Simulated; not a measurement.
Reactions of C$_{3}$H$_{7}$BO, SMILES `CBC(C)=O`.

Computed with an electronic-structure code on PBE0-D4/def2-TZVP structures; ΔE is electronic, products minus reactants. CCSD(T)/CBS is the MP2 limit (def2-TZVPP, def2-QZVPP) plus CCSD(T) − MP2 in def2-TZVPP, frozen cores. This one scheme is used for every species. Each species was taken in one conformer, which may not be the lowest. Close contacts that the SMILES don't draw, and that count in the energies: O···B 1.75 Å in `BC(C)=O`.

```
                                             reaction  CCSD/CBS(def2) (kcal/mol)  CCSD(T)/CBS(def2) (kcal/mol)
  `CBC(C)=O` + `O[SiH](O)F` → `CBO[SiH](O)F` + `CC=O`                      -33.8                         -33.0
                `CBC(C)=O` + `NBN` → `CBNBN` + `CC=O`                      -30.6                         -30.3
                    `CBC(C)=O` + NH₃ → `CBN` + `CC=O`                      -33.7                         -33.1
                               `CBC(C)=O` → `CC1CB1O`                      -17.1                         -16.6
      `CBC(C)=O` + `OC1=CB1` → `CBC1=CB1` + `CC(=O)O`                      -30.9                         -30.4
                               `CBC(C)=O` → `CB1OC1C`                      -19.0                         -19.0
`CBC(C)=O` + `N[SiH2]OCO` → `CBOCO` + `CC(=O)[SiH2]N`                       -5.4                          -5.5
  `CBC(C)=O` + `BN[SiH3]` → `BN(C)[SiH3]` + `BC(C)=O`                       20.3                          19.2
                             `CBC(C)=O` → `BC1(O)CC1`                       25.3                          24.2
          `CBC(C)=O` + `N=CS` → `C/N=C/S` + `BC(C)=O`                       17.5                          16.7
```

Largest T1 diagnostic: 0.017, for `BC(C)=O`.

Wall-clock times of runs on species here (4 to 13 atoms): PBE0-D4/def2-TZVPP single point (22 runs), 0.46 to 4.9 s each on 2 to 4 threads; CCSD(T)/def2-TZVPP single point (22 runs), 1.6 s to 11 min each on 2 to 4 threads, plus one NVIDIA H100 GPU for one of the runs. They ran on various AMD EPYC and Arm Neoverse processors (where recorded). Some hosts and some GPUs were shared, so the times are rough. The program was a development build.
